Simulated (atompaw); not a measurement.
**Ir (Z = 77): PAW (atompaw) pseudisation with PBE, scalar-relativistic reference atom.**

iridium (Ir), PAW, made with atompaw 4.2.0.5 (PBE, scalar-relativistic). Core [Kr] 4d10 4f14, reference 5s2 5p6 5d7 6s0 6p0 (charge +2). Waves: 5s (bound): rc 1.50 bohr; 6s (bound, empty): rc 1.90 bohr; 5p (bound): rc 1.80 bohr; 6p (bound, empty): rc 1.90 bohr; 5d (bound): rc 1.90 bohr; 5d channel at -1.2 Ry: rc 1.90 bohr. Local part: troulliermartins scheme with l = 3 at 0 Ry, radius 1.30 bohr. Core correction: smooth core density matched at 1.25 bohr. Augmentation charge: sinc compensation charge, radius 1.65 bohr; PAW radius 1.90 bohr; waves and projectors: custom rrkj vanderbiltortho.

All-electron outer shells of the reference configuration (PBE, scalar-relativistic, ld1.x):

```json
{"shell": "5s", "level (eV)": "-115.67", "outermost node (bohr)": "0.50", "outermost maximum (bohr)": "0.89"}
{"shell": "4f", "level (eV)": "-79.85", "outermost node (bohr)": "–", "outermost maximum (bohr)": "0.39"}
{"shell": "5p", "level (eV)": "-72.42", "outermost node (bohr)": "0.54", "outermost maximum (bohr)": "1.01"}
{"shell": "5d", "level (eV)": "-24.41", "outermost node (bohr)": "0.59", "outermost maximum (bohr)": "1.29"}
{"shell": "6s", "level (eV)": "-21.48", "outermost node (bohr)": "1.16", "outermost maximum (bohr)": "2.27"}
{"shell": "6p", "level (eV)": "-14.06", "outermost node (bohr)": "1.37", "outermost maximum (bohr)": "2.84"}
```

(1) Is a potential produced?

## Answers

(1) No. atompaw 4.2.0.5 stopped with "atompaw: The overlap operator has at least one negative eigenvalue!": the overlap operator built from these waves and projectors is not positive definite.

The atompaw run behind this lasted 11 s of wall time on one thread (processor not recorded).
